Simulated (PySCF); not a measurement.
This PySCF input asks for the NMR shieldings of `[C@@H]1([SiH3])[Si@](F)([GeH3])CCC1`, C₄H₁₃FGeSi₂; the geometry comes from GFN2-xTB.

```python
import basis_set_exchange as bse
import numpy as np
from pyscf import gto, dft
from pyscf.prop import nmr

atoms = """
F     1.732182   -0.372689    1.955682
Si    0.959508   -0.374065    0.520458
Ge    2.571268    0.046099   -1.102284
C    -0.054580   -1.973283    0.328134
C    -1.485449   -1.542683    0.653649
C    -1.695050   -0.132046    0.108134
C    -0.564823    0.766292    0.625005
Si   -0.471399    2.432975   -0.280356
H     3.180025    1.411153   -1.050465
H     2.080184   -0.082404   -2.511638
H     3.748878   -0.879572   -1.055643
H    -0.003694   -2.336926   -0.699719
H     0.267203   -2.787886    0.973636
H    -2.216916   -2.238077    0.237160
H    -1.616918   -1.525221    1.737856
H    -1.665912   -0.167840   -0.984408
H    -2.671799    0.257543    0.401233
H    -0.747183    0.962226    1.686420
H    -1.782605    3.086514   -0.222139
H    -0.110149    2.189832   -1.683296
H     0.538308    3.277000    0.362110
"""
names = dict.fromkeys(["F", "Si", "Ge", "C", "H"], "pcSseg-1")
basis = {el: gto.basis.parse(bse.get_basis(n, elements=[el], fmt="nwchem")) for el, n in names.items()}
mol = gto.M(atom=atoms, basis=basis, charge=0, verbose=0)
mf = dft.RKS(mol, xc="PBE0")
mf.grids.level = 2
mf.grids.alignment = dft.numint.BLKSIZE   # the property module wants whole blocks of grid points
mf.conv_tol = 1e-9
mf.kernel()

calc = nmr.RKS(mf)   # GIAO
C = mf.mo_coeff
Co = C[:, mf.mo_occ > 0]
resp = mf.gen_response(singlet=True, hermi=2)
def vind(x):   # induced exchange potential for any number of trial vectors
    d = np.einsum("pi,xij,qj->xpq", C, 2 * x.reshape(-1, C.shape[1], Co.shape[1]), Co, optimize=True)
    return np.einsum("xpq,pi,qj->xij", resp(d - d.transpose(0, 2, 1)), C, Co, optimize=True).ravel()
mo1, _ = nmr.rhf.solve_mo1(calc, with_cphf=vind)
sigma = calc.kernel(mo1)
for i, s in enumerate(sigma):   # ppm
    w = np.linalg.eigvalsh((s + s.T) / 2)
    print("%2d %-2s iso %8.1f  s11 %8.1f  s22 %8.1f  s33 %8.1f" % (i, mol.atom_pure_symbol(i), w.mean(), *w))
```

**Question.** What are the results?

**Answer.** 
```
 0 F  iso    361.4  s11    323.6  s22    366.5  s33    394.2
 1 Si iso    283.3  s11    257.8  s22    267.4  s33    324.9
 2 Ge iso   1726.4  s11   1713.6  s22   1725.7  s33   1739.9
 3 C  iso    165.5  s11    153.9  s22    166.9  s33    175.6
 4 C  iso    155.0  s11    138.0  s22    154.4  s33    172.5
 5 C  iso    151.7  s11    125.6  s22    158.8  s33    170.8
 6 C  iso    172.4  s11    154.1  s22    173.5  s33    189.6
 7 Si iso    419.1  s11    389.8  s22    402.3  s33    465.3
 8 H  iso     28.6  s11     21.4  s22     23.8  s33     40.5
 9 H  iso     28.8  s11     22.2  s22     23.8  s33     40.5
10 H  iso     28.6  s11     21.8  s22     22.8  s33     41.2
11 H  iso     31.1  s11     26.1  s22     29.8  s33     37.5
12 H  iso     30.4  s11     25.5  s22     28.2  s33     37.6
13 H  iso     29.5  s11     23.9  s22     27.2  s33     37.5
14 H  iso     30.2  s11     25.5  s22     27.9  s33     37.1
15 H  iso     30.9  s11     26.3  s22     29.9  s33     36.4
16 H  iso     29.6  s11     23.6  s22     28.2  s33     36.9
17 H  iso     31.3  s11     27.1  s22     28.5  s33     38.4
18 H  iso     27.7  s11     23.5  s22     25.6  s33     33.9
19 H  iso     28.0  s11     23.9  s22     28.2  s33     31.9
20 H  iso     27.5  s11     23.8  s22     25.7  s33     33.0
```

These numbers come from an equivalent density-fitted implementation of the same equations, which agrees with the script to about 0.01 ppm for H and up to a few tenths of a ppm for heavy atoms, so last digits may differ.

Relativistic effects, spin–orbit coupling among them, are left out; they matter for Ge and for the light atoms bonded to it.

Size and cost of the density-fitted run: 239 basis functions, 110 s wall time on 1 thread of an Arm Neoverse N1, shared host; peak memory 1.1 GiB.
